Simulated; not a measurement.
Computed with an electronic-structure code on PBE0-D4/def2-TZVP structures; ΔE is electronic, products minus reactants. CCSD(T)/CBS is the MP2 limit (def2-TZVPP, def2-QZVPP) plus CCSD(T) − MP2 in def2-TZVPP, frozen cores. This one scheme is used for every species. For Se outer-core shells are correlated without core-valence functions, which leaves a few kJ/mol of doubt a bond. Scalar relativity is left out up to krypton. One conformer a species, not always the lowest.

`[CH3][Zn][Se]C(F)(F)F` + CH₄ → `C[Se]C(F)(F)F` + `[CH3][ZnH]`  (formal exchange of groups at the Se–Zn bond)

`[CH3][Zn][Se]C(F)(F)F`:

```xyz
10

C    -2.403   -0.404   -0.170
Zn   -0.525   -0.797    0.068
Se    1.714   -1.339    0.366
C     2.279    0.522    0.137
F     2.855    0.731   -1.046
F     3.154    0.878    1.073
F     1.239    1.382    0.218
H    -2.679   -0.481   -1.223
H    -3.016   -1.102    0.404
H    -2.617    0.610    0.174
```

CH₄:

Cartesian coordinates in Å:
```
C 0.000 0.000 0.000
H -0.050 -1.072 -0.188
H -0.743 0.511 -0.611
H 0.994 0.367 -0.254
H -0.200 0.193 1.054
```

`C[Se]C(F)(F)F`:

Cartesian coordinates in Å:
```
C 1.400 -0.442 -0.088
Se 0.024 0.121 -1.336
C -1.343 0.430 0.023
F -1.636 -0.674 0.716
F -2.456 0.847 -0.578
F -0.981 1.357 0.913
H 2.278 -0.661 -0.694
H 1.085 -1.341 0.437
H 1.627 0.363 0.607
```

`[CH3][ZnH]`:

```xyz
6

C     0.623    0.281    0.186
Zn   -1.085   -0.489   -0.324
H     1.027   -0.213    1.073
H     1.356    0.178   -0.618
H     0.522    1.346    0.412
H    -2.443   -1.101   -0.730
```

| species | CCSD(T)/CBS(def2) energy (Eh) |
| --- | --- |
| `[CH3][Zn][Se]C(F)(F)F` | -4556.40432 |
| CH₄ | -40.46206 |
| `C[Se]C(F)(F)F` | -2777.98277 |
| `[CH3][ZnH]` | -1818.81862 |

Task: Work out ΔE.

Result: ΔE = (-2777.98277) + (-1818.81862) − (-4556.40432) − (-40.46206) = 0.06499 Eh = +1.77 eV.

Largest T1 diagnostic among the species: 0.014.

At CCSD(T), def2-SVP lies +0.07 eV from the extrapolated value and def2-TZVPP −0.11 eV. From PBE to PBE0 (25 % exact exchange), in def2-TZVPP and without D4, ΔE moves by +0.06 eV.

Wall times of runs on species here (5 to 10 atoms): PBE0-D4/def2-TZVPP single point (4 runs), 0.25 to 14 s each on 2 to 4 threads; CCSD(T)/def2-QZVPP single point, 4.8 s on 2 threads; CCSD(T)/def2-SVP single point (2 runs), 0.2 to 14 s each on 2 to 4 threads; MP2/def2-QZVPP single point, 24 s on 4 threads; PBE0-D4/def2-TZVP vibrational analysis (4 runs), 1.7 s to 3.2 min each on 2 to 4 threads, plus one NVIDIA H100 GPU for one of the runs; CCSD(T)/def2-TZVPP single point (2 runs), 0.55 s to 5.6 min each on 2 to 4 threads. The processor was Arm Neoverse V2 (where recorded). Some hosts and some GPUs were shared, so the times are rough. The program was a development build.
